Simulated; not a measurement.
Reactions of `NC[SiH2][SiH3]`.

Calculated with an electronic-structure code (gas phase, PBE0-D4/def2-TZVP geometries, no zero-point term in ΔE). CCSD(T)/CBS is the MP2 limit (def2-TZVPP, def2-QZVPP) plus CCSD(T) − MP2 in def2-TZVPP, frozen cores. This one scheme is used for every species. DFT in def2-TZVPP. B3LYP here is the variant with VWN-RPA as its local correlation; programs differ in this. Open shells (•) are unrestricted, without spin–orbit coupling. For Br, Ga outer-core shells are correlated without core-valence functions, which leaves a few kJ/mol of doubt a bond. Scalar relativity is left out up to krypton. Each species was taken in one conformer, which may not be the lowest.

| reaction | CCSD/CBS(def2) (kcal/mol) | B3LYP-D4 (kcal/mol) | PBE-D4 (kcal/mol) | ωB97X-V (kcal/mol) |
| --- | --- | --- | --- | --- |
| `NC[SiH2][SiH3]` + `[OH][Ga]([Br])[Br]` → `[SiH3][O][Ga]([Br])[Br]` + `NC[SiH3]` | -24.2 | -23.2 | -16.4 | -22.6 |
| `NC[SiH2][SiH3]` + HCl → `[SiH3][SiH2]CCl` + NH₃ | -5.0 | -5.0 | -4.9 | -4.4 |
| `NC[SiH2][SiH3]` + `OBO` → `OBO[SiH2][SiH3]` + CH₃NH₂ | -23.4 | -23.3 | -19.5 | -22.7 |
| `NC[SiH2][SiH3]` → `[CH2]N`• + `[SiH2][SiH3]`• | 74.5 | 70.1 | 70.9 | 75.7 |
| `NC[SiH2][SiH3]` + `NCN` → `NCNCN` + `[SiH3][SiH3]` | 7.0 | 6.7 | 7.0 | 5.9 |
| `NC[SiH2][SiH3]` + H₂O → `NC[SiH2]O` + SiH₄ | -23.2 | -23.3 | -18.2 | -23.4 |
| `NC[SiH2][SiH3]` + `O[SiH]` → `[SiH]O[SiH3]` + `NC[SiH3]` | -23.1 | -22.7 | -15.9 | -21.7 |
| `NC[SiH2][SiH3]` + `[SiH3]S` → `NC[SiH2]S[SiH3]` + SiH₄ | -16.3 | -16.7 | -15.0 | -16.0 |
| `NC[SiH2][SiH3]` + H–F → `FC[SiH2][SiH3]` + NH₃ | 4.8 | 2.3 | 3.3 | 2.6 |
| `NC[SiH2][SiH3]` + CH₃NH₂ → `CN[SiH2]CN` + SiH₄ | -12.4 | -12.3 | -7.8 | -12.0 |

Question: Give the CCSD(T)/CBS values in the same order. (An estimate is asked.)

Answer: The calculation gave: -23.3, -5.3, -22.8, 76.4, 7.0, -22.5, -22.1, -16.8, 5.2, -12.1 kcal/mol.

Largest T1 diagnostic: 0.016, for `[CH2]N`•.

Wall times of runs on species here (2 to 15 atoms): PBE0-D4/def2-TZVPP single point (25 runs), 0.15 to 12 s each on 2 to 4 threads, plus one NVIDIA H100 GPU for one of the runs; PBE0-D4/def2-TZVP vibrational analysis (20 runs), 0.8 s to 3.4 min each on 2 to 4 threads, plus one NVIDIA H100 GPU for one of the runs. They ran on various AMD EPYC, Arm Neoverse and Intel Xeon processors (where recorded). Some hosts and some GPUs were shared, and the program was a development build.
